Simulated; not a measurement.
A set of 12 reactions (substitution), with CCSD(T)/CBS values in kJ/mol:

```csv
reaction,ΔE
`C[NH][InH][OH]` + `CNC(C)=O` → `CC(=O)N(C)C` + `[NH2][InH][OH]`,-15.6
`C[Si]1(Br)BC1` + `[OH][Al]([OH])[Br]` → `C[O][Al]([OH])[Br]` + `Br[SiH]1BC1`,109.5
`CC#CC=S` + `[OH][MgH]` → `C[O][MgH]` + `C#CC=S`,86.9
`BCC(Cl)Br` + `[F][GeH2][SH]` → `BC[S][GeH2][F]` + `ClCBr`,26.8
`C[SiH]1C=CO1` + `C[NH][Hf]([Cl])([O]C)[N](C)C` → `C[O][Hf]([Cl])([N](C)C)[N](C)C` + `C1=C[SiH2]O1`,75.5
`CC#CO` + `C=N` → `C=NC#CC` + H₂O,-61.9
`CC(=N)Cl` + `C#CS` → `C#CSC` + `N=CCl`,35.8
`F[CH2][ZnH]` + `[CH3][GaH][NH2]` → `[CH3][GaH][NH]CF` + `[ZnH2]`,-2.7
`C[N](C)[ZnH]` + `[NH2][Ga]([NH2])[OH]` → `C[O][Ga]([NH2])[NH2]` + `C[NH][ZnH]`,32.6
`C[CH2][Zn][CH2]C` + `Sc1ccccc1` → `CCSc1ccccc1` + `C[CH2][ZnH]`,9.4
`OC[O][SnH3]` + `NC=C=O` → `O=C=CNCO` + `[OH][SnH3]`,-2.9
`O=C[C]1=[N][AlH]1` + `C1N[SiH2]O1` → `O=CN1CO[SiH2]1` + `[CH]1=[N][AlH]1`,-43.9
```

Computed with an electronic-structure code on PBE0-D4/def2-TZVP structures; ΔE is electronic, products minus reactants. CCSD(T)/CBS is the MP2 limit (def2-TZVPP, def2-QZVPP) plus CCSD(T) − MP2 in def2-TZVPP, frozen cores. This one scheme is used for every species. Functionals use def2-TZVPP. B3LYP here is the variant with VWN-RPA as its local correlation; programs differ in this. def2 core potentials past Kr. For Br, Ga, Ge, Hf, In, Mg, Sn outer-core shells are correlated without core-valence functions, which leaves a few kJ/mol of doubt a bond. Scalar relativity is left out up to krypton. One conformer a species, not always the lowest.

**Question.** Give the mean, mean absolute and largest difference (level minus CCSD(T)/CBS, kJ/mol) for: PBE-D4, r2SCAN-D4, ωB97X-V, B2PLYP, PBE, r2SCAN, PBE0, B3LYP, HF/def2-TZVPP, MP2/def2-TZVPP, SCS-MP2/def2-TZVPP, HF/def2-QZVPP, HF/CBS(def2), MP2/CBS(def2). (An estimate is asked.)

**Answer.** The program gave:
```json
{"level": "PBE-D4", "mean": "-2.4", "mean absolute": "3.8", "largest": "-12.7"}
{"level": "r2SCAN-D4", "mean": "-1.5", "mean absolute": "3.9", "largest": "-14.1"}
{"level": "ωB97X-V", "mean": "-1.8", "mean absolute": "4.3", "largest": "11.7"}
{"level": "B2PLYP", "mean": "-1.0", "mean absolute": "2.7", "largest": "-7.7"}
{"level": "PBE", "mean": "-1.0", "mean absolute": "4.0", "largest": "-10.9"}
{"level": "r2SCAN", "mean": "-1.0", "mean absolute": "3.7", "largest": "-13.4"}
{"level": "PBE0", "mean": "-0.5", "mean absolute": "3.6", "largest": "-8.5"}
{"level": "B3LYP", "mean": "-1.2", "mean absolute": "5.2", "largest": "-14.3"}
{"level": "HF/def2-TZVPP", "mean": "-2.5", "mean absolute": "8.8", "largest": "-21.4"}
{"level": "MP2/def2-TZVPP", "mean": "-0.2", "mean absolute": "3.7", "largest": "6.0"}
{"level": "SCS-MP2/def2-TZVPP", "mean": "-1.3", "mean absolute": "2.1", "largest": "-5.8"}
{"level": "HF/def2-QZVPP", "mean": "-2.6", "mean absolute": "8.8", "largest": "-21.8"}
{"level": "HF/CBS(def2)", "mean": "-2.6", "mean absolute": "8.8", "largest": "-21.8"}
{"level": "MP2/CBS(def2)", "mean": "0.9", "mean absolute": "3.9", "largest": "9.2"}
```

The largest T1 diagnostic in the set is 0.019, for `[CH]1=[N][AlH]1` (customary mark 0.02).

CCSD(T)/CBS is a level of theory with its own doubt, and the functionals carry their triple-zeta basis error, so these figures describe this set and don't rank the functionals.

Wall times of runs on species here (3 to 25 atoms): PBE-D4/def2-TZVPP single point (48 runs), 0.25 to 23 s each on 2 to 4 threads, plus one NVIDIA H100 GPU for 6 of the runs; r2SCAN-D4/def2-TZVPP single point (48 runs), 0.45 to 27 s each on 2 to 4 threads, plus one NVIDIA H100 GPU for 6 of the runs; wB97X-V/def2-TZVPP single point (48 runs), 0.5 to 37 s each on 2 to 4 threads, plus one NVIDIA H100 GPU for 6 of the runs; MP2/def2-QZVPP single point (35 runs), 4.2 to 75 s each on 2 to 4 threads, plus one NVIDIA H100 GPU for 5 of the runs; PBE0-D4/def2-TZVP relaxation (48 runs), 0.8 s to 9 min each on 2 to 4 threads, plus one NVIDIA H100 GPU for 6 of the runs; PBE0-D4/def2-TZVP vibrational analysis (35 runs), 0.8 s to 8.5 min each on 2 to 4 threads, plus one NVIDIA H100 GPU for 3 of the runs. They ran on various AMD EPYC, Arm Neoverse and Intel Xeon processors (where recorded). Some hosts and some GPUs were shared with other jobs. The program was a development build.
